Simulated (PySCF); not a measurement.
## What PySCF settings do for SeCl

Base input, run as `OMP_NUM_THREADS=1 python input.py` with PySCF 2.14:

```python
from pyscf import gto, dft

mol = gto.M(
    atom='Se 0 0 0; Cl 0 0 2.085',
    basis='6-31g*',
    charge=0,
    spin=1,
    verbose=4,
)
mf = dft.UKS(mol, xc='hcth407')
mf.kernel()
g = mf.nuc_grad_method()
g.grid_response = True
g.kernel()
mf.dip_moment()
print('orbital energies (hartree):', [e[max(0, n-3):n+3].round(4) for e, n in zip(mf.mo_energy, mol.nelec)])
```

Base result: E(SCF) = -2862.774029 Eh, 10 cycles, ⟨S²⟩ = 0.753, μz(SCF) = -0.45 D, gradient on the second atom -0.0248 Eh/bohr. The bond length is a typed value, not an optimised one. No search for the lowest solution was made.

Hardware: Arm Neoverse N1, 1 thread, shared host. Wall time 9.6 s, peak memory 0.28 GiB.

Each row names what differs from the base; energies in brackets are changes from the base.

```tsv
change	result	wall time (s)
geometry: bond 2.085 → bond 1.835	E(SCF) = -2862.724430 Eh (+1.3496 eV), 14 cycles, ⟨S²⟩ = 0.752, μz(SCF) = 0.50 D, gradient on the second atom -0.2195 Eh/bohr	11
basis set: 6-31g* → def2-svp	E(SCF) = -2862.652829 Eh (+3.2980 eV), 10 cycles, ⟨S²⟩ = 0.752, μz(SCF) = -0.45 D, gradient on the second atom -0.0250 Eh/bohr	6.8
density fitting: none → def2-universal-jkfit	E(SCF) = -2862.774064 Eh (-0.0010 eV), 10 cycles, ⟨S²⟩ = 0.753, μz(SCF) = -0.45 D, gradient on the second atom -0.0248 Eh/bohr	7.2
PCM solvent, dielectric constant: none → 78.36	E(SCF) = -2862.775986 Eh (-0.0533 eV), 9 cycles, ⟨S²⟩ = 0.753, μz(SCF) = -0.61 D, gradient on the second atom -0.0262 Eh/bohr	13
step after the SCF: gradient → mp2; SCF type: UKS → UHF; functional: hcth407 → none (Hartree–Fock); frozen orbitals: default → 14	E(SCF) = -2859.002620 Eh, 12 cycles, E(MP2) − E(SCF) = -0.35884 Eh, ⟨S²⟩ = 0.759, μz(SCF) = -1.13 D	1.8
electric field along z (a.u.): none → -0.01; step after the SCF: gradient → analyze	E(SCF) = -2862.777983 Eh (-0.1076 eV), 10 cycles, ⟨S²⟩ = 0.753, μz(SCF) = -1.55 D	5.2
functional: hcth407 → x3lyp	E(SCF) = -2861.298961 Eh, 9 cycles, ⟨S²⟩ = 0.752, μz(SCF) = -0.54 D, gradient on the second atom -0.0311 Eh/bohr	9.8
smearing width (hartree): none → 0.05; step after the SCF: gradient → none [smearing does not keep the typed spin]	E(SCF) = -2862.699975 Eh (+2.0151 eV), 12 cycles, μz(SCF) = 0.04 D	7.1
spin (2S): 1 → 5 [a high spin state]	E(SCF) = -2862.244551 Eh (+14.4078 eV), 10 cycles, ⟨S²⟩ = 8.757, μz(SCF) = 1.57 D, gradient on the second atom -0.1398 Eh/bohr	9.6
functional: hcth407 → b3lyp	E(SCF) = -2861.452346 Eh, 9 cycles, ⟨S²⟩ = 0.752, μz(SCF) = -0.53 D, gradient on the second atom -0.0318 Eh/bohr	9.5
convergence threshold: default → 1e-07	E(SCF) = -2862.774029 Eh (+0.0000 eV), 9 cycles, ⟨S²⟩ = 0.753, μz(SCF) = -0.45 D, gradient on the second atom -0.0248 Eh/bohr	9.3
PCM solvent, dielectric constant: none → 20.5	E(SCF) = -2862.775911 Eh (-0.0512 eV), 9 cycles, ⟨S²⟩ = 0.753, μz(SCF) = -0.60 D, gradient on the second atom -0.0261 Eh/bohr	13
functional: hcth407 → revpbe	E(SCF) = -2861.125282 Eh, 10 cycles, ⟨S²⟩ = 0.752, μz(SCF) = -0.37 D, gradient on the second atom -0.0333 Eh/bohr	9.5
electric field along z (a.u.): none → 0.2; step after the SCF: gradient → analyze [unsound on purpose] [may be another electronic state] [spin-contaminated]	E(SCF) = -2863.876727 Eh (-30.0060 eV), 15 cycles, ⟨S²⟩ = 1.757, μz(SCF) = 30.73 D	6.7
PCM solvent, dielectric constant: none → 32.6	E(SCF) = -2862.775949 Eh (-0.0523 eV), 9 cycles, ⟨S²⟩ = 0.753, μz(SCF) = -0.61 D, gradient on the second atom -0.0262 Eh/bohr	13
charge: 0 → 1; spin (2S): 1 → 0 [another spin of the ion may lie lower] [spin-contaminated]	E(SCF) = -2862.422045 Eh (+9.5780 eV), 11 cycles, ⟨S²⟩ = 1.004, gradient on the second atom 0.0124 Eh/bohr	9.9
step after the SCF: gradient → mp2; SCF type: UKS → UHF; functional: hcth407 → none (Hartree–Fock); frozen orbitals: default → 0	E(SCF) = -2859.002620 Eh, 12 cycles, E(MP2) − E(SCF) = -0.39650 Eh, ⟨S²⟩ = 0.759, μz(SCF) = -1.13 D	1.9
functional: hcth407 → tpssh	E(SCF) = -2861.351640 Eh, 9 cycles, ⟨S²⟩ = 0.752, μz(SCF) = -0.49 D, gradient on the second atom -0.0263 Eh/bohr	13
SCF type: UKS → RKS [runs as restricted open-shell]	not converged: SCF after 50 cycles	22
functional: hcth407 → 0.5*hf+0.5*b88,lyp	E(SCF) = -2861.391033 Eh, 10 cycles, ⟨S²⟩ = 0.754, μz(SCF) = -0.80 D, gradient on the second atom -0.0239 Eh/bohr	9.7
```

Order these changes by how far they move the SCF energy from the base, largest first: (1) PCM solvent, dielectric constant: none → 32.6; (2) PCM solvent, dielectric constant: none → 78.36; (3) electric field along z (a.u.): none → -0.01; step after the SCF: gradient → analyze; (4) geometry: bond 2.085 → bond 1.835.

(4) +1.3496 eV, (3) -0.1076 eV, (2) -0.0533 eV, (1) -0.0523 eV.
